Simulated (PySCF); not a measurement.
C6H11N.
Bonds: C1–C2 (double), C2–N3, N3–C4, C4–C5, C5–C6, C6–C7, N3–C7. Hydrogens: H8, H9 on C1; H10 on C2; H11, H12 on C4; H13, H14 on C5; H15, H16 on C6; H17, H18 on C7.

The calculation used PBE0-D3(BJ)/def2-SVP geometry optimisation, gas phase in PySCF.

**Question.** Give the optimised bond lengths and angles.

**Answer.** 
```json
{"bond": "C1=C2", "length (pm)": "134.8", "order": "double"}
{"bond": "C2–N3", "length (pm)": "136.3", "order": "single"}
{"bond": "N3–C4, N3–C7", "length (pm)": "144.5", "order": "single"}
{"bond": "C4–C5, C6–C7", "length (pm)": "152.6", "order": "single"}
{"bond": "C5–C6", "length (pm)": "152.7", "order": "single"}
{"bond": "C1–H8", "length (pm)": "109.0", "order": "single"}
{"bond": "C1–H9", "length (pm)": "109.2", "order": "single"}
{"bond": "C2–H10", "length (pm)": "109.6", "order": "single"}
{"bond": "C4–H11 and 3 like bonds", "length (pm)": "110.7", "order": "single"}
{"bond": "C5–H13 and 3 like bonds", "length (pm)": "110.1", "order": "single"}
```

Bonds in one row agree within 1 pm and their mean is given. Orders are formal, as drawn. A selection of angles:
```json
{"angle": "C2–C1–H8", "degrees": "119.7"}
{"angle": "C2–C1–H9", "degrees": "122.6"}
{"angle": "H8–C1–H9", "degrees": "117.7"}
{"angle": "C1–C2–N3", "degrees": "127.0"}
{"angle": "C1–C2–H10", "degrees": "119.5"}
{"angle": "N3–C2–H10", "degrees": "113.5"}
{"angle": "C2–N3–C4", "degrees": "122.7"}
{"angle": "C4–N3–C7", "degrees": "113.1"}
{"angle": "N3–C4–C5", "degrees": "103.6"}
{"angle": "N3–C4–H11", "degrees": "111.2"}
{"angle": "C5–C4–H11", "degrees": "112.6"}
{"angle": "C5–C4–H12", "degrees": "112.0"}
{"angle": "H11–C4–H12", "degrees": "106.6"}
{"angle": "C4–C5–C6", "degrees": "103.2"}
{"angle": "C4–C5–H13", "degrees": "109.9"}
{"angle": "C4–C5–H14", "degrees": "112.9"}
{"angle": "C6–C5–H13", "degrees": "109.9"}
{"angle": "C6–C5–H14", "degrees": "113.5"}
{"angle": "H13–C5–H14", "degrees": "107.5"}
```

Dihedral angles: C1–C2–N3–C4 1° (synperiplanar); C2–N3–C4–C5 172° (antiperiplanar); N3–C4–C5–C6 29° (synperiplanar); C4–C5–C6–C7 -38° (synclinal); C5–C6–C7–N3 32° (synclinal); C2–N3–C7–C6 165° (antiperiplanar). The mirror-image conformer, all signs reversed, is as good.

The C–C distances run from 1.348 Å (C1=C2, drawn double) to 1.527 Å (C5–C6, drawn single), a spread of 0.179 Å. The C–N distances run from 1.363 Å (C2–N3, drawn single) to 1.447 Å (N3–C7, drawn single), a spread of 0.084 Å. The 5-membered ring N3–C4–C5–C6–C7 has internal angles of 102.8° to 113.1°; it is puckered, 0.17 Å rms from its mean plane, widest ring torsion 38°. Of the pairs four or more bonds apart, C4···H9 is among the closest relative to their van der Waals radii: 2.72 Å, 94 % of the sum of Bondi's values. N3 (enamine nitrogen) is planar (angles 124.2°, 122.7° and 113.1°, sum 360.0°, 0.00 Å off the plane of its three neighbours).

Point group: C1 (no symmetry element, even within 0.4 Å). Not checked by PBE0-D3(BJ)/def2-SVP frequencies. One conformer, not necessarily the lowest.

Time: 43 s of wall time. Hardware: an x86-64 server with one thread, shared host. That covers the optimisation of the geometry.
